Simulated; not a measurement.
Consider the formal exchange of groups at a C–Si bond: `OC[SiH]1BO1` + `C=COC` → `C=COCCO` + `B1O[SiH2]1`.

Gas-phase electronic energies from the program, PBE0-D4/def2-TZVP geometries. CCSD(T)/CBS is the MP2 limit (def2-TZVPP, def2-QZVPP) plus CCSD(T) − MP2 in def2-TZVPP, frozen cores. Functionals use def2-TZVPP. Each species was taken in one conformer, which may not be the lowest.

`OC[SiH]1BO1`:

```xyz
10

O    -1.535   -0.539    1.350
C    -0.361   -1.017    0.709
Si    0.011   -0.050   -0.864
B     1.502    1.114   -1.079
O     0.440    1.600   -0.421
H    -1.403    0.386    1.576
H     0.509   -0.998    1.380
H    -0.545   -2.068    0.467
H    -1.166   -0.040   -1.767
H     2.549    1.611   -1.351
```

`C=COC`:

Cartesian coordinates in Å:
```
C -0.540 0.991 0.904
C -0.303 0.967 -0.404
O 0.212 -0.038 -1.134
C 0.544 -1.213 -0.434
H -0.335 0.160 1.565
H -0.962 1.887 1.337
H -0.521 1.818 -1.041
H 0.942 -1.911 -1.169
H 1.302 -1.013 0.331
H -0.339 -1.648 0.045
```

`C=COCCO`:

Cartesian coordinates in Å:
```
C 0.012 1.441 -1.892
C -0.586 0.287 -1.614
O -0.573 -0.393 -0.452
C 0.182 0.160 0.610
C 0.085 -0.802 1.766
O 0.652 -2.052 1.465
H 0.611 1.991 -1.179
H -0.101 1.856 -2.883
H -1.182 -0.241 -2.351
H 1.226 0.279 0.296
H -0.219 1.144 0.886
H -0.967 -0.901 2.065
H 0.638 -0.396 2.616
H 0.222 -2.374 0.666
```

`B1O[SiH2]1`:

Cartesian coordinates in Å:
```
B -0.682 -0.021 0.929
O 0.365 -0.823 0.689
Si 0.262 0.246 -0.696
H -1.437 0.034 1.846
H 0.009 -0.513 -1.943
H 1.482 1.077 -0.825
```

CCSD(T)/CBS gives -0.2 kcal/mol.

Another level gave -1.0 kcal/mol. Which?
A. ωB97M-V/def2-TZVPP
B. CCSD/def2-TZVPP
C. HF/def2-TZVPP
D. PBE-D4/def2-TZVPP

B. CCSD/def2-TZVPP -1.0, ωB97M-V 0.3, PBE-D4 2.1, HF/def2-TZVPP -2.3 kcal/mol.

Largest T1 diagnostic among the species: 0.017.

From PBE to PBE0 (25 % exact exchange), in def2-TZVPP and without D4, ΔE moves by −1.3 kcal/mol. In def2-TZVPP, CCSD(T) changes the Hartree–Fock value by +1.7 kcal/mol (the triples alone add +0.3 kcal/mol) and MP2 changes it by +2.0 kcal/mol.

CCSD(T)/CBS has its own doubt, a few kJ/mol and more with outer-core shells, so smaller differences from it don't rank the levels.

Wall-clock times of runs on species here (6 to 14 atoms): PBE-D4/def2-TZVPP single point (4 runs), 1.4 to 3.2 s each on 2 to 4 threads, plus one NVIDIA H100 GPU for one of the runs; wB97M-V/def2-TZVPP single point (4 runs), 2.9 to 14 s each on 2 to 4 threads, plus one NVIDIA H100 GPU for one of the runs; PBE0-D4/def2-TZVP relaxation (4 runs), 9 to 48 s each on 2 to 4 threads, plus one NVIDIA H100 GPU for one of the runs; PBE0-D4/def2-TZVP vibrational analysis (2 runs), 34 s to 2.3 min each on 2 threads. They ran on AMD EPYC 7R13 or Arm Neoverse V1 (where recorded). Some hosts and some GPUs were shared, so the times are rough. The program was a development build.
